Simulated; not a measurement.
Consider the substitution at a C–C bond: `C=C(C)C(N)=O` + `[SH][Zn][Cl]` → `C[S][Zn][Cl]` + `C=CC(N)=O`.

Computed with an electronic-structure code on PBE0-D4/def2-TZVP structures; ΔE is electronic, products minus reactants. CBS: MP2 limit from def2 TZ/QZ plus the TZ coupled-cluster correction, frozen cores. DFT in def2-TZVPP. B3LYP here is the variant with VWN-RPA as its local correlation; programs differ in this. HSE06 is defined as in plane-wave codes. Scalar relativity is left out up to krypton. Each species was taken in one conformer, which may not be the lowest.

`C=C(C)C(N)=O`:

Cartesian coordinates in Å:
```
C -0.728 -0.777 -1.087
C 0.016 -0.389 -0.055
C 1.055 -1.246 0.587
C -0.204 0.935 0.613
N -0.650 1.943 -0.181
O -0.008 1.083 1.803
H -0.595 -1.755 -1.536
H -1.518 -0.156 -1.493
H 1.111 -2.223 0.107
H 2.038 -0.769 0.538
H 0.825 -1.372 1.647
H -0.594 1.875 -1.180
H -0.748 2.851 0.238
```

`[SH][Zn][Cl]`:

```xyz
4

S    -0.499    1.500    0.352
Zn   -0.200   -0.617    0.097
Cl    0.066   -2.682   -0.136
H     0.632    1.799   -0.312
```

`C[S][Zn][Cl]`:

Cartesian coordinates in Å:
```
C 0.691 -0.941 -0.283
S 1.062 0.723 0.368
Zn -0.896 1.601 0.508
Cl -2.801 2.472 0.651
H 0.067 -1.514 0.401
H 1.652 -1.445 -0.379
H 0.225 -0.896 -1.266
```

`C=CC(N)=O`:

```xyz
10

C    -0.440   -1.356   -1.113
C     0.012   -0.184   -0.694
C    -0.027    0.167    0.753
N     0.467    1.397    1.047
O    -0.464   -0.579    1.606
H    -0.422   -1.635   -2.159
H    -0.841   -2.062   -0.394
H     0.419    0.543   -1.392
H     0.469    1.696    2.006
H     0.826    2.011    0.340
```

```csv
level,ΔE (kcal/mol),difference from CCSD(T)/CBS
LDA (SPW92),10.4,1.6
PBE-D4,7.8,-1.0
revPBE-D4,7.8,-1.0
BLYP-D4,7.1,-1.7
r2SCAN-D4,8.5,-0.3
B97M-V,9.3,0.5
PBE0-D4,8.6,-0.2
B3LYP-D4,7.9,-0.9
r2SCANh-D4,8.7,-0.1
r2SCAN0-D4,9.0,0.2
HSE06-D4,8.5,-0.3
BHLYP-D4,8.5,-0.3
CAM-B3LYP-D4,8.8,0.0
ωB97M-V,8.9,0.1
B2PLYP,8.1,-0.7
PBE-QIDH,9.2,0.4
PBE,7.4,-1.4
revPBE,6.3,-2.5
BLYP,6.1,-2.7
PBE0,8.2,-0.6
B3LYP,7.1,-1.7
r2SCANh,8.6,-0.2
r2SCAN0,8.8,0.0
BHLYP,8.1,-0.7
LC-ωPBE,8.8,0.0
RPA@PBE/def2-TZVPP,9.4,0.6
HF/def2-SVP,9.5,0.7
MP2/def2-SVP,11.7,2.9
CCSD/def2-SVP,11.3,2.5
CCSD(T)/def2-SVP,11.4,2.6
HF/def2-TZVPP,7.9,-0.9
MP2/def2-TZVPP,9.8,1.0
SCS-MP2/def2-TZVPP,9.2,0.4
CCSD(T)/def2-TZVPP,9.6,0.8
HF/def2-QZVPP,7.8,-1.0
MP2/def2-QZVPP,9.3,0.5
SCS-MP2/def2-QZVPP,8.7,-0.1
HF/CBS(def2),7.8,-1.0
MP2/CBS(def2),9.0,0.2
CCSD/CBS(def2),8.8,0.0
CCSD(T)/CBS,8.8,0
```

Largest T1 diagnostic among the species: 0.015.

At CCSD(T), def2-SVP lies +2.6 kcal/mol from the extrapolated value and def2-TZVPP +0.8 kcal/mol. Leaving LDA and LC-ωPBE aside and taking each functional with its dispersion term where it has one, the values spread over 2.1 kcal/mol, from BLYP-D4 to B97M-V. LDA lies +3.0 kcal/mol from PBE without D4. From BLYP to BHLYP (50 % exact exchange), in def2-TZVPP and without D4, ΔE moves by +2.0 kcal/mol.

CCSD(T)/CBS has its own doubt, a few kJ/mol, so smaller differences from it don't rank the levels.

Wall-clock times of runs on species here (4 to 13 atoms): revPBE-D4/def2-TZVPP single point (4 runs), 0.7 to 2.4 s each; LC-wPBE/def2-TZVPP single point (4 runs), 1 to 3 s each; B3LYP-D4/def2-TZVPP single point (4 runs), 1.9 to 5.5 s each; r2SCAN0-D4/def2-TZVPP single point (4 runs), 2.4 to 5.5 s each; PBE0-D4/def2-TZVP relaxation (4 runs), 7 to 48 s each; CCSD(T)/def2-TZVPP single point (2 runs), 1.8 to 5.8 min each. They ran on 4 threads of various Arm Neoverse and Intel Xeon processors. The hosts were shared with other jobs. The program was a development build.
